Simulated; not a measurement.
Consider the hydrogenolysis of a C–Si bond: `F/C=C(\[SiH3])S` + H₂ → `F/C=C\S` + SiH₄.

Gas-phase electronic energies from the program, PBE0-D4/def2-TZVP geometries. CCSD(T)/CBS adds triple-zeta CCSD(T) − MP2 to the extrapolated MP2 energy (def2 sets, frozen cores). This one scheme is used for every species. Double bonds are as drawn, so ΔE can hold a change between cis and trans. DFT in def2-TZVPP. Each species was taken in one conformer, which may not be the lowest.

| level | ΔE (eV) |
| --- | --- |
| PBE0-D4 | -0.29 |
| PBE | -0.32 |
| PBE0 | -0.36 |
| MP2/def2-TZVPP | -0.21 |
| SCS-MP2/def2-TZVPP | -0.28 |
| CCSD/def2-TZVPP | -0.35 |
| CCSD(T)/def2-TZVPP | -0.29 |
| HF/def2-QZVPP | -0.57 |

**Question.** What does CCSD(T)/CBS give? (An estimate is asked.)

**Answer.** Computed: -0.26 eV. The listed levels differ from it by -0.03, -0.06, -0.10, 0.05, -0.02, -0.09, -0.03, -0.31 eV.

Largest T1 diagnostic among the species: 0.013.

In def2-TZVPP, CCSD(T) changes the Hartree–Fock value by +0.28 eV (the triples alone add +0.06 eV) and MP2 changes it by +0.36 eV. The D4 term adds +0.13 eV with B3LYP and +0.07 eV with PBE0; it sums over pairs of atoms, weighted by their polarisabilities, and B3LYP, whose exchange is more repulsive, gets the larger term. From PBE to PBE0 (25 % exact exchange), in def2-TZVPP and without D4, ΔE moves by −0.04 eV.

B3LYP here is the variant with VWN-RPA as its local correlation; programs differ in this.

CCSD(T)/CBS has its own doubt, a few kJ/mol and more with outer-core shells, so smaller differences from it don't rank the levels.

Wall times of runs on species here (2 to 10 atoms): PBE0-D4/def2-TZVPP single point (4 runs), 0.05 to 2.6 s each on 2 to 4 threads; PBE0-D4/def2-TZVP relaxation (4 runs), 0.15 to 21 s each on 2 to 4 threads; PBE0-D4/def2-TZVP vibrational analysis (3 runs), 0.15 to 62 s each on 2 threads; CCSD(T)/def2-TZVPP single point (4 runs), 0.1 s to 1.7 min each on 2 to 4 threads. The processor was Arm Neoverse V2 (where recorded). Some hosts were shared, so the times are rough. The program was a development build.
